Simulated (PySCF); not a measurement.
Compound: C4H12FNSi3.
Numbering: `[CH3:1][N:2]([CH2:3][SiH3:4])[Si@H:5]([F:6])[C:7]#[C:8][SiH3:9]` (hydrogens: H10, H11, H12 on C1; H13, H14 on C3; H15, H16, H17 on Si4; H18 on Si5; H19, H20, H21 on Si9)

Structure used (GFN2-xTB), in Å, numbered top down from 1:
```
atom  x, y, z in Å
C1    -0.6442   -1.0324    0.9349
N2    -0.8007   -0.2602   -0.2706
C3    -2.0845   -0.4550   -0.9176
Si4   -3.6101    0.1730    0.0523
Si5    0.1312    1.1493   -0.5418
F6    -0.0260    1.4678   -2.1164
C7     1.8827    0.7066   -0.1585
C8     3.0305    0.4303    0.1076
Si9    4.7824   -0.0071    0.5075
H10    0.3801   -0.9463    1.2915
H11   -0.8589   -2.0843    0.7280
H12   -1.3223   -0.6944    1.7281
H13   -2.1973   -1.5265   -1.1278
H14   -2.0459    0.0480   -1.8849
H15   -3.3227    1.5022    0.5954
H16   -4.7373    0.2256   -0.8777
H17   -3.9356   -0.7384    1.1534
H18   -0.2708    2.4046    0.0929
H19    5.5598    1.2335    0.5640
H20    4.7879   -0.6799    1.8107
H21    5.2928   -0.8996   -0.5353
```

Computed at PBE0/pcSseg-1 (PySCF, non-relativistic), with Q(14N) = 0.02044 b: N2, 14N (I = 1): χzz = -5.292 MHz, η = 0.347.

(1) Where would the pure quadrupole (NQR) lines of 14N at N2 fall for the rigid, isolated species?

Results:

(1) From ν± = (3/4)|χ|(1 ± η/3) and ν0 = |χ|η/2: ν+ 4.428 MHz, ν− 3.509 MHz, ν0 0.919 MHz (silicon-bound nitrogen).

In a crystal, neighbours and librations shift these lines. GFN2-xTB bond lengths can be off by several hundredths of an ångström, more for odd bonds, and the gradients follow them. With a basis this small, the couplings can be 20 % off.

One conformer stands for the species.

Run time: the PBE0/pcSseg-1 NMR shielding run behind this (21 atoms in its input) took 97 s of wall time on one thread of Arm Neoverse N1, with a peak memory of 1.1 GiB. The host was shared, so the time is rough.
